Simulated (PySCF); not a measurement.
**Computed structure and properties of LuF3(MeCN)3**

System: LuF3(MeCN)3 (singlet in the valence; each metal's 4f electrons, 14 of them, lie in its core potential, out of spins and levels); start: template (C3v). Method: PySCF 2.14.0, RKS B3LYP, Lu lcecp-1-SVP with ECP60, F def2-SVP, N def2-SVP, C def2-SVP, H def2-SVP; non-relativistic Hamiltonian with scalar-relativistic core potentials where named; density fitting; no spin-orbit coupling.

Input of the relaxation:

```python
mol = gto.M(atom='''
Lu     0.00000     0.00000     0.56644
F      1.66034    -0.00000     1.74124
F     -0.83016     1.43790     1.74124
F     -0.83017    -1.43789     1.74124
N      0.99795     1.72848    -0.84586
C      1.47139     2.54852    -1.51586
C      2.06732     3.58068    -2.35916
H      1.91882     3.32347    -3.40786
H      1.59324     4.53959    -2.14956
H      3.13480     3.64956    -2.14956
N     -1.99588     0.00001    -0.84586
C     -2.94278     0.00001    -1.51586
C     -4.13462     0.00001    -2.35916
H     -3.83763     0.00001    -3.40786
H     -4.72802    -0.89001    -2.14956
H     -4.72802     0.89003    -2.14956
N      0.99794    -1.72849    -0.84586
C      1.47138    -2.54852    -1.51586
C      2.06730    -3.58069    -2.35916
H      1.91880    -3.32349    -3.40786
H      3.13478    -3.64958    -2.14956
H      1.59321    -4.53960    -2.14956''',
    basis={'Lu': 'lcecp-1-SVP', 'F': 'def2-SVP', 'N': 'def2-SVP', 'C': 'def2-SVP', 'H': 'def2-SVP'},
    ecp={'Lu': 'lcecp-1-SVP'},
    charge=0, spin=0)
mf = dft.RKS(mol, xc='B3LYP')
mf.grids.atom_grid = (50, 194)  # f atoms: unpruned, at least (60, 302)
mf = mf.density_fit()  # fitting sets: Lu AutoAux, F def2-universal-JKFIT, N def2-universal-JKFIT, C def2-universal-JKFIT, H def2-universal-JKFIT
mf.conv_tol = 1e-08; mf.max_cycle = 55
mf.kernel(dm0)  # dm0: converged density of the start geometry
# quasi-Newton relaxation in Cartesian coordinates to a largest gradient under 0.00045 Eh/bohr, steps kept in the point group
```

Run from Python with OMP_NUM_THREADS=4; the lines above give its settings. Where DIIS fails, smearing, a level shift and second-order steps follow.
It took 9.8 min on 4 threads of Arm Neoverse V2, with other jobs on the host, from the converged density of the start.

Course of the relaxation:

| step | energy above end (eV) | largest force component within the symmetry (eV/Å) |
| --- | --- | --- |
| 0 | 0.9016 | 3.995 |
| 1 | 0.6081 | 2.997 |
| 2 | 0.2314 | 1.175 |
| 3 | 0.1059 | 0.465 |
| 4 | 0.0834 | 0.173 |
| 5 | 0.0667 | 0.240 |
| 6 | 0.0507 | 0.380 |
| 7 | 0.0388 | 0.296 |
| 20 | 0.0011 | 0.025 |
| 21 | 0.0007 | 0.158 |
| 22 | 0.0001 | 0.030 |
| 23 | 0.0000 | 0.027 |
| 24 | 0.0000 | 0.057 |
| 25 | 0.0000 | 0.015 |
(The steps between are left out.)

Relaxed geometry (C3v):

```xyz
22

Lu    0.0000    0.0000    0.2252
F     1.8648    0.0000    0.9843
F    -0.9324    1.6150    0.9843
F    -0.9324   -1.6150    0.9843
N     0.9593    1.6616   -1.4993
C     1.5235    2.6388   -1.7466
C     2.2375    3.8755   -2.0272
H     2.3270    4.0305   -3.1130
H     1.6945    4.7246   -1.5856
H     3.2444    3.8297   -1.5856
N    -1.9187    0.0000   -1.4993
C    -3.0470    0.0000   -1.7465
C    -4.4750    0.0000   -2.0272
H    -4.6540    0.0000   -3.1130
H    -4.9388   -0.8949   -1.5856
H    -4.9388    0.8949   -1.5856
N     0.9593   -1.6616   -1.4993
C     1.5235   -2.6388   -1.7466
C     2.2375   -3.8755   -2.0272
H     2.3270   -4.0305   -3.1130
H     3.2444   -3.8297   -1.5856
H     1.6944   -4.7246   -1.5856
```

| contact | Å |
| --- | --- |
| Lu1–F2 (F) | 2.013 |
| Lu1–F3 (F) | 2.013 |
| Lu1–F4 (F) | 2.013 |
| Lu1–N5 (MeCN) | 2.580 |
| Lu1–N11 (MeCN) | 2.580 |
| Lu1–N17 (MeCN) | 2.580 |

On the finer grid (75, 302):

```json
{"HOMO": "-7.51 eV", "LUMO": "-0.19 eV", "Dipole about the centre of mass": "11.50 D", "Set of Mulliken populations of Lu1 outside the core potential": "s 2.27, p 6.46, d 1.31, f 0.08", "D3(BJ) dispersion energy (not in the energies)": "-0.829 eV"}
```

```tsv
atom	Mulliken (e)	Löwdin (e)	spin (e)
Lu1	0.89	0.13	0.00
F2	-0.44	-0.31	0.00
F3	-0.44	-0.31	0.00
F4	-0.44	-0.31	0.00
N5	0.00	0.02	0.00
C6	-0.17	0.09	0.00
C7	0.08	-0.05	0.00
H8	0.07	0.07	0.00
H9	0.08	0.07	0.00
H10	0.08	0.07	0.00
N11	0.00	0.02	0.00
C12	-0.17	0.09	0.00
C13	0.08	-0.05	0.00
H14	0.07	0.07	0.00
H15	0.08	0.07	0.00
H16	0.08	0.07	0.00
N17	0.00	0.02	0.00
C18	-0.17	0.09	0.00
C19	0.08	-0.05	0.00
H20	0.07	0.07	0.00
H21	0.08	0.07	0.00
H22	0.08	0.07	0.00
```

The 4f levels lie in the core potential and are missing.

No frequency check is given here. The steps kept the symmetry C3v of the start, so a lower state may lie off it.

Taking off one F (charge -1, singlet; the rest: singlet) in vacuum, both parts rigid, costs 9.53 eV; the small basis without counterpoise inflates it. Most of it is the attraction of opposite charges; other ways to part are cheaper, and one spin state was tried for the rest.

Taking off one MeCN (charge 0, singlet; the rest: singlet) in vacuum, both parts rigid, costs 0.68 eV; the small basis without counterpoise inflates it.

One start shape was tried, so this needn't be the lowest isomer.

An lcecp potential fixes the number of 4f electrons, so in runs with it no electron can move into or out of that shell.
